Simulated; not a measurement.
A set of 12 reactions (carbene extrusion), with CCSD(T)/CBS values in kJ/mol:

```
                                                      reaction     ΔE
                `CBC[SiH2]F` → `BC[SiH2]F` + `[CH2]` (triplet)  489.1
`C[SiH2][CH2][GaH2]` → `[CH2]` (triplet) + `[SiH3][CH2][GaH2]`  479.3
                                   `CC(F)CO` → `[CH]F` + `CCO`  395.6
                     `FC(F)[O][GaH2]` → `F[C]F` + `[OH][GaH2]`  261.5
                      `CC(F)CO` → `[CH2]` (triplet) + `CC(O)F`  406.0
                `NCC(O)(F)F` → `[CH2]` (triplet) + `NC(O)(F)F`  419.8
                `CC1(Cl)CBO1` → `ClC1CBO1` + `[CH2]` (triplet)  460.1
                        `CCCC=O` → `CCC=O` + `[CH2]` (triplet)  438.9
                     `FC[SiH2][SeH]` → `[CH]F` + `[SiH3][SeH]`  379.1
              `C=CC(C)=[Se]` → `C=CC=[Se]` + `[CH2]` (triplet)  463.0
     `C[Se][GeH2][Cl]` → `[CH2]` (triplet) + `[Cl][GeH2][SeH]`  440.1
        `C/C=[CH]/[GeH3]` → `C=[CH][GeH3]` + `[CH2]` (triplet)  449.0
```

Calculated with an electronic-structure code (gas phase, PBE0-D4/def2-TZVP geometries, no zero-point term in ΔE). CCSD(T)/CBS is the MP2 limit (def2-TZVPP, def2-QZVPP) plus CCSD(T) − MP2 in def2-TZVPP, frozen cores. This one scheme is used for every species. DFT in def2-TZVPP. B3LYP here is the variant with VWN-RPA as its local correlation; programs differ in this. HSE06 is defined as in plane-wave codes. Triplets are unrestricted, without spin–orbit coupling. For Ga, Ge, Se outer-core shells are correlated without core-valence functions, which leaves a few kJ/mol of doubt a bond. Scalar relativity is left out up to krypton. Each species was taken in one conformer, which may not be the lowest. Close contacts that the SMILES don't draw, and that count in the energies: Ga···F 2.23 Å in `FC(F)[O][GaH2]`.

(1) Give the mean, mean absolute and largest difference (level minus CCSD(T)/CBS, kJ/mol) for: PBE-D4, BLYP-D4, B97M-V, B3LYP-D4, r2SCAN0-D4, HSE06-D4, ωB97X-V, ωB97M-V, BLYP, r2SCANh, HF/def2-SVP, CCSD(T)/def2-SVP, HF/def2-TZVPP, MP2/def2-TZVPP. (Best estimate.)

The largest T1 diagnostic in the set is 0.018, for `[CH]F` (customary mark 0.02).

CCSD(T)/CBS is a level of theory with its own doubt, and the functionals carry their triple-zeta basis error, so these figures describe this set and don't rank the functionals.

Answers

(1) Computed: 
```
           level    mean  mean absolute  largest
          PBE-D4     8.1            8.1     18.2
         BLYP-D4    -9.4            9.4    -17.3
          B97M-V     1.4            3.4      8.2
        B3LYP-D4    -6.1            6.6    -10.9
      r2SCAN0-D4   -12.9           26.7    -31.0
        HSE06-D4     3.9            7.9     24.3
         ωB97X-V     9.0            9.0     12.0
         ωB97M-V     1.5            1.9      4.7
            BLYP   -24.2           24.2    -31.9
         r2SCANh   -13.8           25.1    -30.2
     HF/def2-SVP  -114.2          116.4   -154.1
CCSD(T)/def2-SVP   -15.0           18.1    -30.6
   HF/def2-TZVPP  -123.5          123.5   -157.0
  MP2/def2-TZVPP     6.5            7.0     20.5
```

Wall-clock times of runs on species here (3 to 13 atoms): BLYP-D4/def2-TZVPP single point (26 runs), 0.45 to 8 s each; B3LYP-D4/def2-TZVPP single point (26 runs), 0.66 to 10 s each; CCSD(T)/def2-SVP single point (26 runs), 0.46 to 14 s each; B97M-V/def2-TZVPP single point (26 runs), 1.1 to 19 s each; PBE0-D4/def2-TZVP relaxation (26 runs), 2.4 to 80 s each; PBE0-D4/def2-TZVP vibrational analysis (26 runs), 1.9 s to 3.9 min each. They ran on 2 to 4 threads of various AMD EPYC, Arm Neoverse and Intel Xeon processors (where recorded). Some hosts were shared with other jobs. The program was a development build.
